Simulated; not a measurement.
Reactions of C$_{2}$H$_{8}$O$_{2}$Si, SMILES `COC[SiH2]O`.

Gas-phase electronic energies from the program, PBE0-D4/def2-TZVP geometries. CCSD(T)/CBS is the MP2 limit (def2-TZVPP, def2-QZVPP) plus CCSD(T) − MP2 in def2-TZVPP, frozen cores. This one scheme is used for every species. One conformer a species, not always the lowest.

(1) Order these by ΔE at CCSD(T)/CBS, lowest first. (Estimate.)
A. `COC[SiH2]O` + NH₃ → `NC[SiH2]O` + CH₃OH
B. `COC[SiH2]O` → `OCCO[SiH3]`
C. `COC[SiH2]O` → `COCO` + `[SiH2]`
D. `COC[SiH2]O` + `CN[SiH2]F` → `CN([SiH2]O)[SiH2]F` + dimethyl ether

Largest T1 diagnostic: 0.014, for `[SiH2]`.

Results:

(1) D (-21.6 kcal/mol), A (-2.0 kcal/mol), B (+2.6 kcal/mol), C (+84.5 kcal/mol).

Wall-clock times of runs on species here: PBE0-D4/def2-TZVP vibrational analysis (8 runs), 0.9 s to 3.2 min each. They ran on 2 to 4 threads of various AMD EPYC and Arm Neoverse processors (where recorded), plus one NVIDIA H100 GPU for one of the runs. Some shared hosts and GPUs; development build.
